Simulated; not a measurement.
Results of a calculation; reference values are marked as such.
Xe V, 50 electrons, occupied as [Kr] 4d10 5s2 5p2. Level of theory: Dirac Kohn-Sham, RPBE, spin-unpolarised, spherical densities, finite nucleus; open shells fill j = l - 1/2 first; Fermi nuclear charge, rms radius 4.7859 fm (a radial shooting solver on a logarithmic mesh with Libxc functionals).

Normalised radial functions P(r) = r R(r) (large component), r in bohr:

r,4d5/2,5p1/2
0.00186,0.0000,0.0031
0.002842,0.0001,0.0055
0.004309,0.0002,0.0099
0.006584,0.0006,0.0186
0.009981,0.0019,0.0344
0.01525,0.0062,0.0626
0.02312,0.0186,0.1061
0.03533,0.0532,0.1612
0.05355,0.1355,0.1950
0.08183,0.3017,0.1394
0.124,0.5288,-0.0550
0.1895,0.6440,-0.2706
0.2873,0.3177,-0.1708
0.4391,-0.5064,0.2825
0.6656,-1.1423,0.3924
1.017,-0.9757,-0.2450
1.542,-0.4142,-0.8230
2.356,-0.0758,-0.6441
3.571,-0.0045,-0.1876
5.457,0.0000,-0.0139

4d5/2: eigenvalue -104.66 eV, 1 radial node at r = 0.345 bohr, <r> = 0.874 bohr, 90 % of the charge inside 1.32 bohr. 5p1/2: eigenvalue -48.739 eV, 3 radial nodes at r = 0.113, 0.342, 0.892 bohr, <r> = 1.90 bohr, 90 % of the charge inside 2.73 bohr.

Timing: the calculation behind this took 0.16 s (wall time) on one thread (processor not recorded).
